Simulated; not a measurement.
Q: Valence configurations of the neptunium ion Np2+ (all share [Rn]). All-electron calculation, scalar-relativistic Kohn-Sham, LDA (Slater exchange, Perdew-Wang correlation), spin-polarised, spherical densities, finite nucleus; open shells are filled with parallel spins first (spin-orbit coupling, left out, can overturn this in heavy ions); Fermi nuclear charge, rms radius 5.7436 fm. Program: a radial shooting solver on a logarithmic mesh with Libxc functionals. Order these by energy: 5f4 7p1; 5f5; 5f4 7s1; 5f2 6d1.5 7s1 7p0.5; 5f2 6d1 7s2; 5f3 7s2; 5f4 6d1; 5f3 6d0.5 7s1 7p0.5; 5f3 6d1 7s1; 5f3 7p2.

A: From the lowest, in eV above it: 5f5 0.000; 5f4 7s1 2.027; 5f4 6d1 2.662; 5f3 6d1 7s1 7.152; 5f4 7p1 7.377; 5f3 7s2 8.152; 5f3 6d0.5 7s1 7p0.5 10.065; 5f2 6d1 7s2 16.423; 5f2 6d1.5 7s1 7p0.5 17.917; 5f3 7p2 19.100. NIST lists [Rn] 5f5 as the ground configuration; this level of theory agrees among the configurations tried. The energies are those of spherical high-spin densities, not of single terms.

Cost: 10 timed runs behind this needed 0.27 to 0.34 s of wall time each (median 0.28 s), on one thread (processor not recorded).
